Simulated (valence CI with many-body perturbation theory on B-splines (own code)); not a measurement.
# Which ion has this spectrum?

A relativistic CI+MBPT calculation for an atom or ion with 39 electrons gives these levels (cm⁻¹):

| J | Parity | E | g |
| --- | --- | --- | --- |
| 3/2 | even | 0 | 0.76 |
| 5/2 | even | 687016 | 1.06 |
| 3/2 | even | 712807 | 1.15 |
| 9/2 | even | 736971 | 1.02 |
| 7/2 | even | 739701 | 1.03 |
| 1/2 | even | 740240 | 1.77 |
| 5/2 | even | 857069 | 1.20 |
| 7/2 | even | 1415582 | 1.14 |
| 9/2 | even | 1442244 | 1.13 |
| 3/2 | even | 1462162 | 1.09 |
| 1/2 | even | 1477344 | 1.55 |
| 5/2 | even | 1477866 | 1.34 |
| 11/2 | even | 1487368 | 1.08 |
| 7/2 | even | 1527097 | 1.07 |

The energies are calculated, and their last digits are not significant.

Which is it?
A. Es60+
B. Fm61+
C. Lr64+
D. Md62+

B. Fm61+, ground level (4d3/2^3) J=3/2.

Run time: the calculation behind this took 99 s of wall time on one thread of Arm Neoverse N1. The host was shared with other jobs.
